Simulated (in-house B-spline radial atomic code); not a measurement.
A calculation on Fr IX (Fr8+): its settings, and results tabulated from the run. Computed with an all-electron radial atomic-structure program (B-spline basis): scalar-relativistic (X2C) revTPSS, spin-polarised, spherical fractional occupations, Fermi nucleus of rms radius 5.6951 fm.

Command:
```bash
python run_scf.py task.json out
```
Settings (nuclear radius in fm, mass in u):
```
Z                87
configuration    [Xe] 4f14 5d10 6s1
hamiltonian      x2c
method           revtpss,revtpss
spin_polarised   True
nucleus          fermi
rms_radius       5.6951
atomic_mass      223.01973
speed_of_light   137.035999084
```

Output (hartree, bohr):
```
 radial grid: 67 intervals, B-splines of order 8, outer radius 22.069 bohr

 iter        energy (Eh)    residual
    1      -24247.593266    1.44e-01
    2      -24247.597551    2.30e-03
    3      -24247.597594    7.71e-04
    4      -24247.597595    3.42e-04
    5      -24247.597595    4.48e-05
    6      -24247.597595    5.02e-06
    7      -24247.597595    1.68e-06
    8      -24247.597595    9.96e-07
    9      -24247.597595    4.64e-07

 total energy                    -24247.59760
 kinetic                           28906.7308
 electron-nucleus                 -61645.7099
 Hartree                            8924.0529
 exchange-correlation               -432.6714

 orbital      occ     eigenvalue          <r>       <r^2>       <1/r>       r_max
 1s up      1.000     -3714.1758    0.0138916 0.000276221     126.648    0.007905
 1s down    1.000     -3714.1721    0.0138916 0.000276221     126.648    0.007905
 2s up      1.000      -682.2275    0.0612478  0.00451435     30.0629     0.05231
 2s down    1.000      -682.2259    0.0612479  0.00451436     30.0628     0.05231
 2p up      3.000      -580.9713    0.0564303  0.00391644     22.9917     0.04347
 2p down    3.000      -580.9700    0.0564303  0.00391644     22.9916     0.04347
 3s up      1.000      -171.1641      0.15981   0.0293764     10.6908      0.1484
 3s down    1.000      -171.1627      0.15981   0.0293764     10.6907      0.1484
 3p up      3.000      -142.4505     0.162424   0.0307207     8.84264      0.1492
 3p down    3.000      -142.4492     0.162423   0.0307206     8.84263      0.1492
 3d up      5.000      -113.7221     0.148351   0.0257476      8.0764       0.122
 3d down    5.000      -113.7209     0.148351   0.0257475     8.07641       0.122
 4s up      1.000       -44.2467     0.350118    0.138496     4.47883      0.3322
 4s down    1.000       -44.2452     0.350112     0.13849     4.47884      0.3322
 4p up      3.000       -34.7788     0.373691     0.15877     3.81292      0.3512
 4p down    3.000       -34.7769     0.373675    0.158756     3.81304      0.3513
 4d up      5.000       -24.0503     0.391364    0.176555     3.39055      0.3565
 4d down    5.000       -24.0477     0.391338    0.176532     3.39078      0.3565
 5s up      1.000       -11.7694     0.750359    0.629499     1.90492      0.7053
 5s down    1.000       -11.7655     0.750151    0.628983     1.90493      0.7055
 5p up      3.000        -8.9475     0.841522    0.794595     1.61122      0.7801
 5p down    3.000        -8.9411     0.840299    0.791921     1.61308        0.78
 4f up      7.000       -12.6397     0.397029    0.186182      3.0196      0.3143
 4f down    7.000       -12.6364     0.396976    0.186128     3.01992      0.3143
 5d up      5.000        -5.6962      1.00662     1.14788     1.30449      0.9008
 5d down    5.000        -5.6773       1.0022     1.13742     1.31039      0.8988
 6s up      1.000        -4.2782      1.56998     2.73331    0.855856       1.493
```

Cost of the run: 0.62 s on 1 thread of Intel(R) Xeon(R) Platinum 8488C, with other jobs on the host.

One-electron X2C: radii and densities carry no picture-change correction, so inner-shell <1/r> comes out high (for 1s by about 2 % at Z = 33, 5 % at 54, 10 % at 75, 30 % at 118) and <r> low.
